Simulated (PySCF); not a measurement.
Ranking problems on computed properties.

All species are isolated and taken at one optimised geometry (atoms past krypton carry core potentials, spin–orbit coupling is left out); the electronic structure was computed with PySCF and density fitting.

The conformers computed, where there is a choice (atom-mapped SMILES and torsion angles):
- `[CH3:1][n:2]1[n:3][c:4]([OH:5])[cH:6][cH:7][c:8]1=[O:9]`: H–O5–C4–N3 0°
- `[CH2:1]=[CH:2][BH2-:3][CH3:4]`: C1–C2–B3–C4 -125°

The conformers of `OB(O)B1CCCCC1` and `C[C@H]1C=CCC1` aren't listed.

**Question.** Rank by static isotropic polarisability, highest first (B3LYP/def2-SVPD at PBE0-D3(BJ)/def2-SVP geometries).
A. `C[C@H]1C=CCC1`
B. `C[Si](Cl)(Cl)Cl`
C. `OB(O)B1CCCCC1`
D. `C[CH2][Cd][CH3]`
E. `Cn1nc(O)ccc1=O`

**Answer.** C (94.1 au), E (83.0 au), B (77.8 au), D (74.5 au), A (70.8 au).

**Question.** By how much do the two ends of that ranking differ?

**Answer.** By 23.3 au, between `OB(O)B1CCCCC1` and `C[C@H]1C=CCC1`.

**Question.** Rank by lowest singlet excitation, lowest first (TDDFT B3LYP/def2-SVPD at PBE0-D3(BJ)/def2-SVP geometries).
A. `C[Si](Cl)(Cl)Cl`
B. `C[C@H]1C=CCC1`
C. `[CH3][Sn]([C](F)(F)F)([CH3])[CH3]`
D. `Cn1nc(O)ccc1=O`
E. `OB(O)B1CCCCC1`
F. `C[CH2][Cd][CH3]`

**Answer.** D (3.91 eV), E (4.59 eV), F (4.92 eV), B (6.34 eV), C (6.98 eV), A (7.33 eV).

**Question.** By how much do the two ends of that ranking differ?

**Answer.** By 3.42 eV, between `C[Si](Cl)(Cl)Cl` and `Cn1nc(O)ccc1=O`.

**Question.** Rank by smallest rotational constant, lowest first (PBE0-D3(BJ)/def2-SVP).
A. `[BH3-]/C=C/C`
B. `C[S@](=O)[O-]`
C. `Cl[Si](Cl)(C)Cl`
D. `C=C[BH2-]C`
E. `C[O][Cu-][O]C`
F. `Cn1nc(O)ccc1=O`
G. `C[CH2][Cd][CH3]`

**Answer.** F (1.009 GHz), C (1.297 GHz), E (1.404 GHz), G (1.786 GHz), A (3.345 GHz), D (3.565 GHz), B (4.562 GHz).

**Question.** Give the two extremes of that set in cm⁻¹.

**Answer.** `Cn1nc(O)ccc1=O`: 0.0337 cm⁻¹; `C[S@](=O)[O-]`: 0.1522 cm⁻¹.

**Question.** Rank by HOMO energy, lowest first (B3LYP/def2-SVPD at PBE0-D3(BJ)/def2-SVP geometries).
A. `C1CCB(CC1)B(O)O`
B. `[CH3][Sn]([CH3])([CH3])[C](F)(F)F`
C. `C[Si](Cl)(Cl)Cl`
D. `CN1N=C(O)C=CC1=O`

**Answer.** C (-8.96 eV), B (-8.05 eV), A (-7.21 eV), D (-6.43 eV).

**Question.** Rank by lowest triplet excitation (Tamm–Dancoff), highest first (TDA B3LYP/def2-SVPD at PBE0-D3(BJ)/def2-SVP geometries).
A. `Cn1nc(O)ccc1=O`
B. `C[Si](Cl)(Cl)Cl`
C. `C[CH2][Cd][CH3]`
D. `C[C@H]1C=CCC1`
E. `[CH3][Sn]([CH3])([CH3])[C](F)(F)F`
F. `OB(O)B1CCCCC1`

**Answer.** B (6.97 eV), E (6.54 eV), C (4.68 eV), D (4.26 eV), F (3.81 eV), A (2.63 eV).

**Question.** By how much do the two ends of that ranking differ?

**Answer.** By 4.34 eV, between `C[Si](Cl)(Cl)Cl` and `Cn1nc(O)ccc1=O`.

**Question.** Rank by HOMO–LUMO gap, lowest first (B3LYP/def2-SVPD at PBE0-D3(BJ)/def2-SVP geometries).
A. `C[Si](Cl)(Cl)Cl`
B. `n1c(ccc(=O)n1C)O`
C. `OB(B1CCCCC1)O`
D. `C[C@H]1C=CCC1`
E. `[Sn]([CH3])([CH3])([C](F)(F)F)[CH3]`
F. `C[CH2][Cd][CH3]`

**Answer.** B (4.36 eV), C (5.81 eV), F (5.91 eV), D (6.86 eV), E (7.70 eV), A (8.40 eV).

**Question.** By how much do the two ends of that ranking differ?

**Answer.** By 4.04 eV, between `C[Si](Cl)(Cl)Cl` and `Cn1nc(O)ccc1=O`.

Wall-clock times: PBE0-D3(BJ)/def2-SVP geometry optimisation (7 runs, 7 to 15 atoms), 11 s to 1.8 min each; TDDFT B3LYP/def2-SVPD (6 runs, 8 to 21 atoms), 32 s to 16 min each. They ran on one thread of AMD EPYC or Intel Xeon at 2.5 GHz (where recorded). This isn't a like-for-like benchmark. Some hosts were shared, so the times are rough.
